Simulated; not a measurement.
All-electron atom: Th9+ in [Hg] 6p1.

All-electron calculation, scalar-relativistic Kohn-Sham, BLYP, spin-polarised, spherical densities, finite nucleus; open shells are filled with parallel spins first (spin-orbit coupling, left out, can overturn this in heavy ions); Fermi nuclear charge, rms radius 5.7848 fm. Program: a radial shooting solver on a logarithmic mesh with Libxc functionals.

Energy parts (eV):
| part | energy |
|---|---|
| total | -718829.23 |
| kinetic | 837046.64 |
| electron-nucleus | -1802845.46 |
| Hartree | 259235.11 |
| exchange-correlation | -12265.52 |

Orbitals (lengths in bohr, moments of r in powers of bohr; r(90%) holds 90 % of the orbital's charge):
\begin{tabular}{lrrrrr}
orbital & occ. & eigenvalue (eV) & r(90%) & <r> & <1/r> \\ \hline
1s up & 1 & -110033.8 & 0.0261 & 0.01410 & 117.9 \\
1s down & 1 & -110033.7 & 0.0261 & 0.01410 & 117.9 \\
2s up & 1 & -20499.19 & 0.0924 & 0.05923 & 27.78 \\
2s down & 1 & -20499.16 & 0.0924 & 0.05923 & 27.78 \\
2p up & 3 & -17186.60 & 0.0897 & 0.05486 & 23.49 \\
2p down & 3 & -17186.56 & 0.0897 & 0.05486 & 23.49 \\
3s up & 1 & -5222.247 & 0.224 & 0.1528 & 10.26 \\
3s down & 1 & -5222.213 & 0.224 & 0.1528 & 10.26 \\
3p up & 3 & -4296.768 & 0.234 & 0.1565 & 9.045 \\
3p down & 3 & -4296.729 & 0.234 & 0.1565 & 9.045 \\
3d up & 5 & -3463.431 & 0.220 & 0.1422 & 8.414 \\
3d down & 5 & -3463.395 & 0.220 & 0.1422 & 8.414 \\
4s up & 1 & -1396.396 & 0.474 & 0.3318 & 4.470 \\
4s down & 1 & -1396.339 & 0.474 & 0.3318 & 4.470 \\
4p up & 3 & -1093.536 & 0.515 & 0.3564 & 3.955 \\
4p down & 3 & -1093.476 & 0.515 & 0.3564 & 3.955 \\
4d up & 5 & -778.5257 & 0.548 & 0.3705 & 3.572 \\
4d down & 5 & -778.4606 & 0.548 & 0.3705 & 3.572 \\
4f up & 7 & -441.2744 & 0.575 & 0.3698 & 3.224 \\
4f down & 7 & -441.2058 & 0.575 & 0.3697 & 3.224 \\
5s up & 1 & -393.1188 & 0.981 & 0.6955 & 2.001 \\
5s down & 1 & -392.9676 & 0.981 & 0.6954 & 2.001 \\
5p up & 3 & -300.1967 & 1.11 & 0.7806 & 1.735 \\
5p down & 3 & -300.0337 & 1.11 & 0.7802 & 1.735 \\
5d up & 5 & -199.3872 & 1.32 & 0.9131 & 1.443 \\
5d down & 5 & -199.1133 & 1.32 & 0.9113 & 1.446 \\
6s up & 1 & -147.0804 & 1.99 & 1.426 & 0.9291 \\
6s down & 1 & -145.9744 & 1.99 & 1.423 & 0.9325 \\
6p up & 1 & -119.6695 & 2.28 & 1.630 & 0.8027 \\
6p down & 0 & -118.4349 & 2.28 & 1.632 & 0.8029 \\
\end{tabular}

The highest occupied level is 6p up at -119.67 eV. The spin density at the nucleus is -14.68 e/bohr^3 (1s -1.73, 2s 0.56, 3s 0.62, 4s 0.33, 5s 0.36, 6s -14.82). For comparison, the ionisation energy in NIST's Atomic Spectra Database is 133 eV (theoretical). In exact Kohn-Sham theory the highest level is minus the ionisation energy, but local and semilocal functionals leave it too shallow, through self-interaction and a potential that decays too fast; potentials with the right tail come closer. Spin moment in Bohr magnetons: 1.

Cost: the run behind this took 0.32 s (wall time) on one thread (processor not recorded).
